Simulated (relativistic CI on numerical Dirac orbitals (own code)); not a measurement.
# Radial parameters of No48+

These numbers are calculated, not measured: Dirac-Coulomb-Breit CI, KLI orbitals optimised for each configuration, model QED, unscaled Slater integrals (own radial code, finite nucleus).

Slater integrals F^k, G^k are unscaled and averaged over j, outside the closed core [Ar] 3d10 4d10; ζ comes from projecting the Hamiltonian with its Breit term on Σ l·s of the shell.

- 4s²4p⁶4f⁸: F^2(4f,4f) = 396330, F^4(4f,4f) = 259560, F^6(4f,4f) = 190220, ζ(4f) = 55782 cm⁻¹; <r>(4f) = 0.2675, <r^2>(4f) = 0.08145 (bohr units).
- 4s²4p⁶4f⁷5s: F^2(4f,4f) = 398730, F^4(4f,4f) = 261230, F^6(4f,4f) = 191470, ζ(4f) = 56557, G^3(4f,5s) = 54017 cm⁻¹; <r>(4f) = 0.2661, <r^2>(4f) = 0.08059, <r>(5s) = 0.472, <r^2>(5s) = 0.2491 (bohr units).
- 4s²4p⁵4f⁹: ζ(4p) = 2.4678e+06, F^2(4f,4f) = 395840, F^4(4f,4f) = 259220, F^6(4f,4f) = 189960, F^2(4p,4f) = 359200, G^2(4p,4f) = 285910, G^4(4p,4f) = 209230, ζ(4f) = 55323 cm⁻¹; <r>(4p) = 0.2805, <r^2>(4p) = 0.08965, <r>(4f) = 0.2678, <r^2>(4f) = 0.08162 (bohr units).

Averages of the first 5 configurations, taken without configuration mixing, which lowers the lowest level and can move excited configurations by several eV; other configurations of the list can lie among them:

```tsv
Configuration	Parity	States	Average energy above the lowest level (eV)
4s²4p⁶4f⁸	even	3003	75.7
4s²4p⁶4f⁷5s	odd	6864	512.5
4s²4p⁵4f⁹	even	12012	1037.3
4s4p⁶4f⁹	odd	4004	1548.7
4p⁶4f⁹5s	odd	4004	3464.5
```

The run behind this needed 1.1 s on one thread (processor not recorded).
